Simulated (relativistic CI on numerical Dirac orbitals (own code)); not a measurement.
Sg VI: q coefficients and field-shift factors

Method of calculation: Dirac-Coulomb-Breit CI, orbitals from a KLI potential per configuration, valence Slater integrals scaled by 0.85, P86 correlation energy added to each configuration, derivatives by finite differences, QED left out (own radial code, finite nucleus).

Configuration list (outside the closed core [Xe] 4f14 5d10 6s2): 5f14 6p6 6d, 5f14 6p6 7s, 5f14 6p6 7p, 5f14 6p6 6f, 5f14 6p6 7d, 5f14 6p5 6d2, 5f13 6p6 6d2, 5f13 6p6 6d 7s. Levels of other configurations are missing.

With x = (α/α₀)² − 1 an excitation energy changes as ω = ω₀ + qx; K = 2q/ω₀ is the relative enhancement. Terms are leading LS components, so labels can repeat. The field-shift factor is F = δν/δ⟨r²⟩ for the transition from the lowest level.

Lowest level 5f14 6p6 6d 2D_3/2.

| Level | ω₀ (cm⁻¹) | q (cm⁻¹) | F (GHz/fm²) |
| --- | --- | --- | --- |
| 5f14 6p6 6d 2D_5/2 | 14664.4 | 10050 | 20.5 |
| 5f14 6p6 7s 2S_1/2 | 38793.8 | -120100 | 737 |
| 5f14 6p6 7p 2P°_1/2 | 106225.7 | -93180 | 185 |
| 5f14 6p6 7p 2P°_3/2 | 148002.9 | -22580 | 87.4 |
| 5f14 6p6 6f 2F°_5/2 | 229651.3 | -12310 | 96 |
| 5f14 6p6 6f 2F°_7/2 | 230973.5 | -11970 | 97.3 |
| 5f14 6p6 7d 2D_3/2 | 232897.6 | -17420 | 85.7 |
| 5f13 6p6 6d2 4F°_7/2 | 235812.0 | -126300 | 193 |
| 5f13 6p6 6d2 4D°_5/2 | 236673.6 | -125500 | 193 |
| 5f13 6p6 6d2 4P°_3/2 | 237102.6 | -123700 | 188 |
| 5f14 6p6 7d 2D_5/2 | 238229.2 | -12310 | 86.6 |
| 5f13 6p6 6d2 2I°_11/2 | 239776.4 | -126500 | 189 |
| 5f13 6p6 6d2 4H°_9/2 | 240568.4 | -127800 | 197 |
| 5f13 6p6 6d2 4F°_9/2 | 249251.3 | -114700 | 208 |
| 5f13 6p6 6d2 4P°_1/2 | 250169.6 | -113000 | 206 |
| 5f13 6p6 6d2 4P°_5/2 | 251270.2 | -111100 | 208 |
| 5f13 6p6 6d2 4D°_7/2 | 251909.0 | -115900 | 209 |
| 5f13 6p6 6d2 4I°_13/2 | 252505.2 | -115800 | 206 |
| 5f13 6p6 6d2 4S°_3/2 | 252514.8 | -114500 | 206 |
| 5f13 6p6 6d2 4F°_7/2 | 253750.3 | -118600 | 199 |
| 5f13 6p6 6d2 4H°_11/2 | 254232.8 | -116000 | 210 |
| 5f13 6p6 6d2 2G°_7/2 | 257462.3 | -118600 | 217 |
| 5f13 6p6 6d2 2P°_3/2 | 257502.9 | -106400 | 204 |

At this charge configurations can still be misplaced by up to about 7 % of their energy. Levels and lines within the n = 5 or 6 shells can be off by up to 10 % or somewhat more, and those that change n by about 2 %, since core polarisation is missing. Levels that differ in their count of f electrons can be misplaced by several ten thousand cm⁻¹, since the correlation energy of f electrons is missing or only estimated; rates across such gaps can be off by orders of magnitude.

(1) Which transition from the lowest level has the largest |K|?

Answers

(1) 5f14 6p6 7s 2S_1/2 at 38793.8 cm⁻¹, K = -6.19.
